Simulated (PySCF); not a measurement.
Isomers of C10H9 (doublet state), from PBE0-D3(BJ)/def2-SVP geometry optimisation, gas phase (PySCF). One conformer each, no zero-point energy, no frequencies.

Task: Which isomer lies lowest at this level?
A. `[CH:1]#[C:2][C:3]1=[CH:4][CH:5][CH2:6][CH:7]=[C:8]1[CH:9]=[CH2:10]` (doublet state) with C7–C8–C9–C10 -179°: A = 2037, B = 1226, C = 769.1 MHz, dipole 1.29 D
B. `[c]1cccc2c1C=CCC2` [radical]: A = 3072, B = 1155, C = 848.0 MHz, dipole 1.52 D
C. `[CH2:1]=[C:2][C:3](=[CH2:4])[c:5]1[cH:6][cH:7][cH:8][cH:9][cH:10]1` (doublet state) with C2–C3–C5–C6 -5°: A = 2777, B = 939.1, C = 705.9 MHz, dipole 0.19 D
D. `[H]/[C:1]=[CH:2]\[C:3](=[CH2:4])[c:5]1[cH:6][cH:7][cH:8][cH:9][cH:10]1` (doublet state) with C1–C2–C3–C4 171°, C2–C3–C5–C6 -50°: A = 2577, B = 1026, C = 822.7 MHz, dipole 0.77 D
E. `[CH:1]#[C:2][C:3]1[CH2:4][CH:5]=[CH:6][CH:7]=[C:8]1[CH:9]=[CH2:10]` (doublet state) with C7–C8–C9–C10 -174°: A = 2030, B = 1238, C = 773.2 MHz, dipole 0.71 D

Result: B. That is `[c]1cccc2c1C=CCC2` [radical], 13.4 kcal/mol below the next.

```json
{"SMILES": "[c]1cccc2c1C=CCC2", "mapped SMILES": "[c:1]1[cH:2][cH:3][cH:4][c:5]2[c:6]1[CH:7]=[CH:8][CH2:9][CH2:10]2", "E (Eh)": "-385.67573", "relative (kcal/mol)": "0.0", "relative (kJ/mol)": "0.0", "dipole (D)": "1.52", "⟨S²⟩": "0.763"}
{"SMILES": "C=[C]C(=C)c1ccccc1", "mapped SMILES": "[CH2:1]=[C:2][C:3](=[CH2:4])[c:5]1[cH:6][cH:7][cH:8][cH:9][cH:10]1", "E (Eh)": "-385.65442", "relative (kcal/mol)": "13.4", "relative (kJ/mol)": "56.0", "dipole (D)": "0.19", "⟨S²⟩": "0.799"}
{"SMILES": "[H]/[C]=C\\C(=C)c1ccccc1", "mapped SMILES": "[H]/[C:1]=[CH:2]\\[C:3](=[CH2:4])[c:5]1[cH:6][cH:7][cH:8][cH:9][cH:10]1", "E (Eh)": "-385.63525", "relative (kcal/mol)": "25.4", "relative (kJ/mol)": "106.3", "dipole (D)": "0.77", "⟨S²⟩": "0.777"}
{"SMILES": "C#CC1=C[CH]CC=C1C=C", "mapped SMILES": "[CH:1]#[C:2][C:3]1=[CH:4][CH:5][CH2:6][CH:7]=[C:8]1[CH:9]=[CH2:10]", "E (Eh)": "-385.61610", "relative (kcal/mol)": "37.4", "relative (kJ/mol)": "156.6", "dipole (D)": "1.29", "⟨S²⟩": "0.812"}
{"SMILES": "C#C[C]1CC=CC=C1C=C", "mapped SMILES": "[CH:1]#[C:2][C:3]1[CH2:4][CH:5]=[CH:6][CH:7]=[C:8]1[CH:9]=[CH2:10]", "E (Eh)": "-385.61558", "relative (kcal/mol)": "37.7", "relative (kJ/mol)": "157.9", "dipole (D)": "0.71", "⟨S²⟩": "0.834"}
```

Time and hardware: 5 timed runs behind this (PBE0-D3(BJ)/def2-SVP geometry optimisation; inputs of 19 atoms) took 3.3 to 4.3 min of wall time each (median 3.7 min), on one thread (processor not recorded).
